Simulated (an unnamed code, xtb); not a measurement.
One start relaxed at several levels (xtb for GFN2-xTB, else the unnamed code in def2-TZVP; the unnamed code runs restricted): CH6F2Si2 (intended: SMILES C[SiH2][SiH](F)F), force-field geometry of the drawing.

```xyz
11

C      0.2982    -0.6271     1.5197
Si     0.4513    -0.6709    -0.3397
Si    -0.6135     1.0883    -1.2094
F     -2.2412     1.0291    -0.7732
F      0.0759     2.5086    -0.6174
H      0.8265    -1.5003     1.9542
H     -0.7737    -0.6642     1.8030
H      0.7509     0.3092     1.9056
H     -0.1507    -1.9106    -0.8520
H      1.8716    -0.6194    -0.7161
H     -0.4952     1.0574    -2.6747
```
Charge 0, spin multiplicity 1.

Bonds are judged by distance (1.2 times the sum of covalent radii, 1.32 for bridging hydrogen, 1.5 where pieces are held stiffly; atoms across a flat four-ring of two O, N, S or halogen bridges, and doubly bridged s-block atoms, are not joined).

| level | first stationary point | lowering from it (kcal/mol) | final structure | point group | C–Si bonds (Å) | F–Si bonds (Å) | Si–Si bonds (Å) | lowest mode (cm⁻¹) | rough cost (core-s, shared machine) |
|---|---|---|---|---|---|---|---|---|---|
| GFN2-xTB | very flat minimum (lowest mode 7i cm⁻¹; its symmetry is not resolved) | 0.0 | same bonds | Cs | 1.901 | 1.607 | 2.299 | 7i | - |
| PBE | minimum | 0.0 | same bonds | Cs | 1.886 | 1.617 | 2.354 | 37 | 400 |
| PBE0 | minimum | 0.0 | same bonds | Cs | … | … | … | 38 | 800 |

Problem. Estimate the withheld PBE0 entries.

Solution. 
- PBE0, C–Si bonds (Å): 1.874
- PBE0, F–Si bonds (Å): 1.597
- PBE0, Si–Si bonds (Å): 2.345

GFN2-xTB: Another start of this set ends 0.59 kcal/mol lower at this level (same bonds; that end against this one: another conformation, C–Si–Si–F torsions 88/162° against 55°; C1).
